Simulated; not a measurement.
Reactions of `CCOCF`.

Calculated with an electronic-structure code (gas phase, PBE0-D4/def2-TZVP geometries, no zero-point term in ΔE). CCSD(T)/CBS is the MP2 limit (def2-TZVPP, def2-QZVPP) plus CCSD(T) − MP2 in def2-TZVPP, frozen cores. This one scheme is used for every species, atoms too. Functionals use def2-TZVPP. Open shells (•) are unrestricted, without spin–orbit coupling. Spin–orbit coupling would lower the free atoms: a little for F. One conformer a species, not always the lowest.

| reaction | CCSD/CBS(def2) (kcal/mol) | ωB97M-V (kcal/mol) |
| --- | --- | --- |
| `CCOCF` + `[SiH3]NP` → `CCN([SiH3])P` + `OCF` | -0.1 | 0.1 |
| `CCOCF` + `CC` → `CCCF` + `CCO` | -1.6 | -0.5 |
| `CCOCF` → `[CH3]`• + `[CH2]OCF`• | 93.8 | 95.8 |
| `CCOCF` → `CC(F)CO` | -6.3 | -5.7 |
| `CCOCF` + `CO[Si]O` → `CO[Si]OC` + `COCF` | 19.7 | 19.0 |
| `CCOCF` + `FCC(F)OC(F)F` → `FC[C@@H](F)[C@@H](F)OC(F)F` + `CCO` | -1.7 | -1.4 |
| `CCOCF` + `FCF` → `FCOCC(F)F` + CH₄ | -4.2 | -5.4 |
| `CCOCF` + `C=CC(O)=S` → `C=CC(=S)OC` + `COCF` | 13.1 | 13.1 |
| `CCOCF` → `[CH2]OCC`• + F• | 117.2 | 119.2 |
| `CCOCF` → `CCC(O)F` | -13.2 | -13.0 |

Task: Give the CCSD(T)/CBS values in the same order. (Estimate.)

Result: Computed: -0.8, -1.5, 96.0, -6.2, 19.7, -1.7, -4.5, 12.9, 120.1, -13.3 kcal/mol.

Largest T1 diagnostic: 0.018, for `C=CC(O)=S`.

Wall-clock times of runs on species here: PBE0-D4/def2-TZVP vibrational analysis (19 runs), 1.7 s to 3.4 min each. They ran on 2 to 4 threads of various AMD EPYC, Arm Neoverse and Intel Xeon processors (where recorded), plus one NVIDIA H100 GPU for one of the runs. Some shared hosts and GPUs; development build.
